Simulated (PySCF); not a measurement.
**Correlation energy of Ra (radium, neutral)**

[Rn] 7s1 7p1, high-spin 3P determinant (an excited configuration). All numbers are calculated (PySCF 2.14, the spin-free X2C one-electron Hamiltonian (Gaussian nucleus), in aug-cc-pwCVTZ-X2C (12s11p9d5f, 125 functions)). Frozen: [Rn]; 2 electrons correlated.

With two correlated electrons CCSD is exact within the correlated space (frozen core and kept virtual orbitals).

| level | correlation energy (mhartree) |
| --- | --- |
| CCSD | -3.45 |

Diagnostics: T1 = 0.016, D1 = 0.0288, largest double amplitude 0.060.

Is a single reference adequate?

Yes, within this model without spin-orbit coupling: T1 lies below 0.03 and no double amplitude reaches 0.07.
